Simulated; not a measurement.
trans-[FeCl2(acac)2]- (C₁₀H₁₄Cl₂FeO₄⁻). Total charge -1; sextet. Geometry PBE-D4/def2-SVP.

```xyz
31

Fe    0.0418   -0.0042   -0.0058
Cl   -2.0754    0.7697    0.6262
Cl    2.1469   -0.7906   -0.6439
O    -0.6121   -0.3105   -1.9523
C    -0.7780   -1.4364   -2.5114
C    -0.9528   -1.3898   -4.0224
C    -0.8112   -2.6950   -1.8596
C    -0.6926   -2.8780   -0.4587
C    -0.7785   -4.2889    0.1052
O    -0.5156   -1.9632    0.4012
H    -1.1565   -2.3814   -4.4708
H    -1.7781   -0.6925   -4.2738
H    -0.0298   -0.9678   -4.4717
H    -0.9672   -3.5886   -2.4808
H    -0.9889   -5.0564   -0.6645
H    -1.5646   -4.3231    0.8872
H     0.1822   -4.5274    0.6071
O     0.6885    0.3097    1.9426
C     0.7969    1.4383    2.5107
C     0.9243    1.3919    4.0260
C     0.8037    2.6991    1.8628
C     0.7174    2.8785    0.4592
C     0.7629    4.2912   -0.1036
O     0.5962    1.9566   -0.4032
H     1.0925    2.3865    4.4825
H    -0.0054    0.9513    4.4427
H     1.7539    0.7100    4.3039
H     0.9082    3.5968    2.4887
H     0.9481    5.0642    0.6671
H    -0.2047    4.5006   -0.6057
H     1.5480    4.3494   -0.8851
```

The 6-31G sets use Cartesian d functions. Single mean-field runs in def2-TZVP are fitted with def2-universal-jkfit. The order of the spin states hangs on the level: the doublet lies 0.67 eV below the sextet at LDA (SPW92)/def2-TZVP, but 0.47 eV above it at r2SCAN-D4/def2-TZVP.

(1) Estimate the α-spin orbital energies around the gap (eV) with HF/6-31G, LDA (SPW92)/def2-TZVP, PBE-D4/def2-SVP, PBE-D4/def2-TZVP, r2SCAN-D4/def2-TZVP.

## Answers

(1) 
| orbital | HF/6-31G | LDA (SPW92)/def2-TZVP | PBE-D4/def2-SVP | PBE-D4/def2-TZVP | r2SCAN-D4/def2-TZVP |
| --- | --- | --- | --- | --- | --- |
| HOMO−5 | -6.86 | -2.46 | -1.84 | -2.31 | -2.64 |
| HOMO−4 | -6.78 | -2.42 | -1.82 | -2.27 | -2.63 |
| HOMO−3 | -6.70 | -2.30 | -1.76 | -2.09 | -2.36 |
| HOMO−2 | -6.65 | -2.25 | -1.72 | -2.05 | -2.29 |
| HOMO−1 | -5.79 | -1.58 | -1.24 | -1.50 | -2.13 |
| HOMO | -5.71 | -1.38 | -0.92 | -1.30 | -1.94 |
| LUMO | 5.87 | 1.04 | 1.57 | 1.28 | 1.41 |
| LUMO+1 | 5.88 | 1.08 | 1.63 | 1.32 | 1.43 |
| LUMO+2 | 8.21 | 2.96 | 3.68 | 3.11 | 3.84 |
| LUMO+3 | 8.39 | 3.17 | 3.98 | 3.33 | 4.09 |
| LUMO+4 | 8.59 | 3.61 | 4.39 | 3.71 | 4.56 |
| LUMO+5 | 8.66 | 3.62 | 4.41 | 3.72 | 4.57 |
| β HOMO | -5.56 | -2.14 | -1.60 | -1.94 | -2.16 |
| β LUMO | 5.62 | -0.77 | -0.10 | -0.49 | -0.30 |

Cost: 5 timed runs behind this (inputs of 31 atoms) needed 9 to 39 s of wall time each (median 11 s), on 8 threads of Arm Neoverse V2. Of these: PBE-D4/def2-SVP single point, 9 s; PBE-D4/def2-TZVP single point, 24 s; r2SCAN-D4/def2-TZVP single point, 39 s. Launch command: `dft run in.yaml --threads 8 --pin off --events-out ev --progress --plain --max-ram 19148MiB`. Each time covers all that its run computed. The hosts were shared, so the times are rough. The program was a development build.
